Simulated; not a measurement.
`C=CB1C[SiH2]1`, charge 0, multiplicity 1.

Question: Give a relaxed structure at PBE0-D4/def2-TZVP. (Estimate.)

Answer: the program gave:
```xyz
12

C    -0.870    1.806   -1.203
C     0.106    1.457   -0.358
B     0.072    0.133    0.405
C     1.063   -0.769    1.099
Si   -0.410   -1.724    0.201
H    -1.717    1.146   -1.368
H    -0.864    2.745   -1.749
H     0.931    2.155   -0.213
H     0.809   -1.203    2.070
H     2.141   -0.698    0.969
H    -1.026   -2.594    1.230
H    -0.235   -2.453   -1.082
```
This is one stationary point; other conformers may exist.

Wall time of a run on this molecule (12 atoms): PBE0-D4/def2-TZVP relaxation, 40 s. It ran on 4 threads of Arm Neoverse V2. The host was shared, and the program was a development build.
